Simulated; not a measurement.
(1) Predict a relaxed structure of TiCp2(SMe)2 (C₁₂H₁₆S₂Ti), charge 0, singlet, at PBE-D4/def2-SVP.

Answers

(1) 
```xyz
31

C     0.578   -0.168    2.692
C     1.357    0.937    2.241
C     2.424    0.425    1.444
C     2.280   -0.985    1.367
C     1.136   -1.354    2.145
C     0.776    2.229   -0.447
C    -0.595    1.953   -0.664
C    -0.684    0.905   -1.636
C     0.634    0.547   -2.021
C     1.542    1.339   -1.267
C    -0.809   -2.439   -1.825
C    -3.233    0.140    0.045
S     0.582   -2.191   -0.674
S    -1.846   -0.303    1.155
Ti    0.369   -0.006    0.300
H    -0.311   -0.108    3.328
H     1.178    1.988    2.494
H     3.217    1.017    0.973
H     2.925   -1.673    0.807
H     0.743   -2.369    2.267
H     1.181    2.984    0.237
H    -1.435    2.450   -0.165
H    -1.608    0.469   -2.029
H     0.915   -0.228   -2.742
H     2.635    1.297   -1.338
H    -1.766   -2.314   -1.278
H    -0.750   -3.476   -2.212
H    -0.793   -1.747   -2.693
H    -4.167   -0.063    0.605
H    -3.246   -0.470   -0.880
H    -3.228    1.214   -0.232
```
The metal has 12 neighbours: C 2.41 Å, C 2.37 Å, C 2.39 Å, C 2.40 Å, C 2.41 Å, C 2.39 Å, C 2.39 Å, C 2.38 Å, C 2.40 Å, C 2.38 Å, S 2.40 Å, S 2.39 Å. This is one stationary point.

Another isomer (singlet) lies 0.66 eV lower at PBE0-D4/def2-TZVP; other spin states weren't run for this one.

Time and hardware: the PBE-D4/def2-SVP relaxation behind this (31 atoms in its input) took 75 s of wall time on one NVIDIA H100 GPU, with 2 threads of AMD EPYC 7R13. The command was `dft run in.yaml --threads 2 --pin off --events-out ev --progress --plain --max-ram 22528MiB --backend cuda --devices 0, --max-vram 18GiB`. The host and GPU were shared with other jobs. The program was a development build.
